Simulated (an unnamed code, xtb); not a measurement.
One start relaxed at several levels (xtb for GFN2-xTB, else the unnamed code in def2-TZVP; the unnamed code runs restricted): CH7ClSi2 (intended: SMILES C[SiH2][SiH2]Cl), torsions set: C1-Si2-Si3-Cl4 = 60 deg, H5-C1-Si2-Si3 = 180 deg.

```xyz
11

C      1.4789    -0.0515     0.7724
Si    -0.0553     0.8582     0.2235
Si    -1.3246    -0.5107    -1.0006
Cl    -1.8650    -2.1705     0.1551
H      2.1121     0.6261     1.3811
H      1.1880    -0.9325     1.3803
H      2.0473    -0.3879    -0.1189
H     -0.8112     1.3004     1.4044
H      0.3281     2.0255    -0.5841
H     -0.5636    -0.9585    -2.1763
H     -2.5347     0.2014    -1.4369
```
Charge 0, spin multiplicity 1.

Bonds are judged by distance (1.2 times the sum of covalent radii, 1.32 for bridging hydrogen, 1.5 where pieces are held stiffly; atoms across a flat four-ring of two O, N, S or halogen bridges, and doubly bridged s-block atoms, are not joined).

```json
[
 {"level": "GFN2-xTB", "first stationary point": "very flat minimum (lowest mode 12 cm⁻¹; its symmetry is not resolved)", "lowering from it (kcal/mol)": "0.0", "final structure": "same bonds", "point group": "C1", "Cl–Si bonds (Å)": "2.032", "C–Si bonds (Å)": "1.901", "Si–Si bonds (Å)": "2.317", "lowest mode (cm⁻¹)": "12", "rough cost (core-s, shared machine)": "-"},
 {"level": "PBE", "first stationary point": "minimum", "lowering from it (kcal/mol)": "0.0", "final structure": "same bonds", "point group": "C1", "Cl–Si bonds (Å)": "2.087", "C–Si bonds (Å)": "1.886", "Si–Si bonds (Å)": "2.352", "lowest mode (cm⁻¹)": "48", "rough cost (core-s, shared machine)": "300"},
 {"level": "B3LYP (VWN5)", "first stationary point": "minimum", "lowering from it (kcal/mol)": "0.0", "final structure": "same bonds", "point group": "C1", "Cl–Si bonds (Å)": "2.087", "C–Si bonds (Å)": "(withheld)", "Si–Si bonds (Å)": "(withheld)", "lowest mode (cm⁻¹)": "48", "rough cost (core-s, shared machine)": "600"}
]
```

Question: Estimate the withheld B3LYP (VWN5) entries.

Answer: 
- B3LYP (VWN5), C–Si bonds (Å): 1.882
- B3LYP (VWN5), Si–Si bonds (Å): 2.353

GFN2-xTB: Another start of this set ends 0.46 kcal/mol lower at this level (same bonds; that end against this one: another conformation, C–Si–Si–Cl torsions 180° against 61°; Cs).
